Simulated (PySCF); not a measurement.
## Static response to an electric field

Compound: C7H8O.
SMILES with atom numbers: `[CH:1]#[C:2][C:3](=[O:4])[C@H:5]([CH3:6])[CH:7]=[CH2:8]` (hydrogens: H9 on C1; H10 on C5; H11, H12, H13 on C6; H14 on C7; H15, H16 on C8)

Structure used (GFN2-xTB), in Å, numbered top down from 1:
```
atom  x, y, z in Å
C1     2.3695   -1.3839   -1.4472
C2     1.8125   -0.8434   -0.5308
C3     1.1700   -0.1833    0.5751
O4     1.5596   -0.2669    1.7119
C5    -0.0733    0.5938    0.1464
C6    -0.4763    1.6031    1.2169
C7    -1.1424   -0.4425   -0.0669
C8    -1.5281   -0.8812   -1.2503
H9     2.8485   -1.8579   -2.2535
H10    0.1419    1.0939   -0.8033
H11    0.2942    2.3627    1.3281
H12   -0.6006    1.1015    2.1738
H13   -1.4116    2.0869    0.9453
H14   -1.5796   -0.8373    0.8403
H15   -2.2936   -1.6307   -1.3555
H16   -1.0982   -0.5058   -2.1645
```

Level: wB97X-D/def2-SVPD (PySCF), static field, nuclei fixed, core orbitals frozen in the response. The polarisability tensor in these axes (au):

```
x   83.89 -5.10 -1.14
y   -5.10 73.47 16.11
z   -1.14 16.11 93.78
```

Question: What are the eigenvalues, a third of the trace, and Δα (Δα² = ½Σ(αi − αj)² over the three pairs)?

Answer: Principal values 63.80, 84.04 and 103.30 au; mean 83.71 au = 12.40 Å³ = 13.80 × 10⁻⁴⁰ C²·m²/J; Δα = 34.21 au (41 % of the mean).

Question: What is the dipole moment, and where does it point?

Answer: (-1.03, 0.16, -2.82) D, 3.01 D in size, pointing from the negative to the positive side. Measured along this direction, the outermost atoms are O4 at the negative end and H16 at the positive end.

Question: Give the eigenvalues of the traceless quadrupole moment Θ = ½Σq(3rr − r²1), origin at the centre of nuclear charge.

Answer: -11.46, 0.99, 10.47 D·Å. The values depend on the origin, since the dipole doesn't vanish. The electronic extent ⟨r²⟩ about the same centre is 1004 bohr², a root-mean-square distance of 2.20 Å for the 58 electrons.

Question: Refractivity n − 1 of an ideal gas of it at 298.15 K and 1 atm, from the electronic α?

Answer: N = p/kT = 2.4615 × 10¹⁹ cm⁻³, so n − 1 = 2π × N × 12.40 × 10⁻²⁴ cm³ = 1919 × 10⁻⁶ at long wavelengths, for an ideal gas.

Question: Give the principal axes and the span of the nuclei along them.

Answer: Largest value along (-0.18, 0.49, 0.85), where the nuclei span 5.84 Å; middle along (0.96, -0.08, 0.25), 4.75 Å; least along (0.19, 0.87, -0.46), 2.91 Å. The response follows the extents in order.

Question: Estimate the molar refractivity from the static electronic polarisability.

Answer: Lorentz–Lorenz: R = (4π/3)N_A α = 2.5225 cm³/(mol·Å³) × 12.40 Å³ = 31.3 cm³/mol, in the limit of long wavelengths.

Question: In a dilute gas of rigid molecules at 250 K, how does the orientational term μ²/3kT compare with the electronic polarisability?

Answer: In Gaussian units μ²/3kT = 87.58 Å³ against 12.40 Å³, a ratio of 7.06; the Debye molar polarisation (4π/3)N_A(α + μ²/3kT) is 252.2 cm³/mol, leaving out the vibrational part.

Isolated species at its GFN2-xTB geometry (one conformer only).

Run time: the TDDFT wB97X-D/def2-SVPD run behind this (16 atoms in its input) took 2.2 min (wall time) on one thread (processor not recorded).
